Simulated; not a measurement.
Cr3+, configuration [Ne] 3s2 3p5 3d3 4p1 (not the ground configuration). Method: non-relativistic Kohn-Sham, PBEsol, spin-polarised, spherical densities, point nucleus; open shells are filled with parallel spins first; computed with a radial shooting solver on a logarithmic mesh with Libxc functionals.

Normalised radial functions P(r) = r R(r), r in bohr:

r,3s up,3d up,3d down
0.003556,0.0866,0.0000,0.0000
0.004042,0.0973,0.0000,0.0000
0.00463,0.1099,0.0000,0.0000
0.005263,0.1230,0.0000,0.0000
0.005981,0.1373,0.0000,0.0000
0.006853,0.1539,0.0000,0.0000
0.007788,0.1708,0.0001,0.0001
0.008923,0.1902,0.0001,0.0001
0.01014,0.2096,0.0001,0.0001
0.01162,0.2311,0.0002,0.0002
0.01321,0.2521,0.0003,0.0002
0.01501,0.2732,0.0004,0.0004
0.0172,0.2953,0.0005,0.0005
0.01954,0.3149,0.0008,0.0008
0.02239,0.3333,0.0011,0.0011
0.02545,0.3471,0.0016,0.0016
0.02916,0.3565,0.0024,0.0024
0.03314,0.3585,0.0034,0.0034
0.03766,0.3519,0.0048,0.0048
0.04315,0.3334,0.0070,0.0069
0.04904,0.3028,0.0098,0.0097
0.05618,0.2544,0.0141,0.0139
0.06386,0.1923,0.0195,0.0193
0.07316,0.1081,0.0275,0.0272
0.08315,0.0124,0.0377,0.0373
0.0945,-0.0969,0.0512,0.0506
0.1083,-0.2231,0.0702,0.0695
0.1231,-0.3442,0.0936,0.0926
0.141,-0.4649,0.1255,0.1241
0.1602,-0.5589,0.1633,0.1615
0.1836,-0.6233,0.2130,0.2106
0.2086,-0.6370,0.2696,0.2665
0.2371,-0.5940,0.3361,0.3320
0.2717,-0.4785,0.4171,0.4118
0.3088,-0.3037,0.5018,0.4950
0.3538,-0.0569,0.5978,0.5891
0.4021,0.2151,0.6902,0.6792
0.4606,0.5179,0.7848,0.7711
0.5236,0.7844,0.8646,0.8483
0.595,1.0016,0.9283,0.9105
0.6817,1.1496,0.9707,0.9531
0.7748,1.1955,0.9815,0.9658
0.8877,1.1451,0.9590,0.9471
1.009,1.0196,0.9061,0.8993
1.156,0.8322,0.8200,0.8194
1.314,0.6363,0.7171,0.7228
1.493,0.4495,0.6012,0.6127
1.711,0.2832,0.4738,0.4906
1.944,0.1667,0.3595,0.3792
2.228,0.0850,0.2521,0.2717
2.532,0.0401,0.1688,0.1856
2.9,0.0157,0.1013,0.1136
3.297,0.0056,0.0570,0.0653
3.747,0.0017,0.0289,0.0340
4.293,0.0004,0.0124,0.0151
4.879,0.0001,0.0049,0.0062
5.589,0.0000,0.0015,0.0021
6.353,0.0000,0.0004,0.0006
7.278,0.0000,0.0001,0.0001
8.272,0.0000,0.0000,0.0000

3s up: eigenvalue -122.85 eV, 2 radial nodes at r = 0.0844, 0.364 bohr, <r> = 0.882 bohr, 90 % of the charge inside 1.31 bohr. 3d up: eigenvalue -49.940 eV, 0 radial nodes, <r> = 1.02 bohr, 90 % of the charge inside 1.67 bohr. 3d down (empty): eigenvalue -44.692 eV, 0 radial nodes, <r> = 1.04 bohr, 90 % of the charge inside 1.72 bohr.

Timing: the run behind this took 0.17 s of wall time on one thread (processor not recorded).
